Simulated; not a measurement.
Os III, configuration [Xe] 4f14 5d5.75 6p0.25 (fractional occupations, a model configuration). All-electron calculation, scalar-relativistic Kohn-Sham, PW91, spin-polarised, spherical densities, point nucleus; open shells are filled with parallel spins first (spin-orbit coupling, left out, can overturn this in heavy ions). Program: a radial shooting solver on a logarithmic mesh with Libxc functionals.

Unscreened Slater integrals over Kohn-Sham orbitals (eV). They are taken over the spin-up orbitals. Empty in this configuration: 6s.

integral,value
"F0(6p,6p)",7.5331
"F2(6p,6p)",4.0989
"F0(6p,5d)",9.1301
"F2(6p,5d)",3.1954
"G1(6p,5d)",1.6056
"G3(6p,5d)",1.2862
"F0(6p,5p)",9.5308
"F2(6p,5p)",2.2673
"G0(6p,5p)",0.42459
"G2(6p,5p)",0.57439
"F0(6p,4f)",10.007
"F2(6p,4f)",1.0770
"G2(6p,4f)",0.26834
"G4(6p,4f)",0.24584
"F0(6p,6s)",8.3105
"G1(6p,6s)",5.1002
"F0(5d,5d)",14.725
"F2(5d,5d)",7.6358
"F4(5d,5d)",5.0371
"F0(5d,5p)",16.979
"F2(5d,5p)",8.2629
"G1(5d,5p)",9.8056
"G3(5d,5p)",6.0506
"F0(5d,4f)",19.092
"F2(5d,4f)",4.3376
"F4(5d,4f)",2.0113
"G1(5d,4f)",1.5282
"G3(5d,4f)",1.3791
"G5(5d,4f)",1.0871
"F0(5d,6s)",11.023
"G2(5d,6s)",2.9543
"F0(5p,5p)",20.926
"F2(5p,5p)",11.283
"F0(5p,4f)",25.707
"F2(5p,4f)",8.0727
"G2(5p,4f)",3.3361
"G4(5p,4f)",2.7445
"F0(5p,6s)",11.725
"G1(5p,6s)",0.98203
"F0(4f,4f)",44.837
"F2(4f,4f)",21.917
"F4(4f,4f)",13.880
"F6(4f,4f)",10.023
"F0(4f,6s)",12.490
"G3(4f,6s)",0.40029
"F0(6s,6s)",9.5274

Derived for the open shells (J is the average intra-shell exchange parameter used in DFT+U). 5d: Racah B = F2/49 - 5 F4/441 = 0.09872 eV, C = 35 F4/441 = 0.3998 eV, C/B = 4.05, F4/F2 = 0.660, J = (F2 + F4)/14 = 0.9052 eV. 6p: J = F2/5 = 0.8198 eV.

Time and hardware: the run behind this needed 0.47 s of wall time on one thread (processor not recorded).
